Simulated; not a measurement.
The numbers below are computed, except where a source is named.
The silver ion Ag2+, configuration [Kr] 4d7 5s2 (not the ground configuration). Level of theory: Dirac Kohn-Sham, LDA (Slater exchange, Perdew-Wang correlation), spin-unpolarised, spherical densities, point nucleus; open shells are shared between the two j in proportion to 2j + 1 (a radial shooting solver on a logarithmic mesh with Libxc functionals).

Radial electron density D(r) = 4 pi r^2 rho(r):

```
   r/bohr * D(r) (the largest magnitude, 73.7, reaches the edge; | marks zero)
 0.002866 |     *
 0.003793 |        *
 0.005018 |            *
 0.006693 |                  *
 0.008855 |                          *
  0.01172 |                                  *
   0.0155 |                                         *
  0.02051 |                                            *
  0.02736 |                                           *
   0.0362 |                                       *
   0.0479 |                                      *
  0.06337 |                                             *
  0.08385 |                                                      *
   0.1109 |                                                      *
    0.148 |                                          *
   0.1958 |                                     *
   0.2591 |                                           *
   0.3428 |                                         *
   0.4535 |                       *
   0.6001 |            *
   0.8003 |            *
    1.059 |          *
    1.401 |     *
    1.854 |  *
    2.453 |*
    3.246 *
    4.329 *
    5.727 *
```

D(r) has 4 maxima, at r = 0.0219, 0.0961, 0.290, 0.840 bohr, and minima at 0.0435, 0.188, 0.650 bohr, inside which lie 2.05, 11.16, 29.08 electrons.

The calculation behind this needed 0.17 s (wall time) on one thread of Arm Neoverse N1. The host was shared with other jobs.
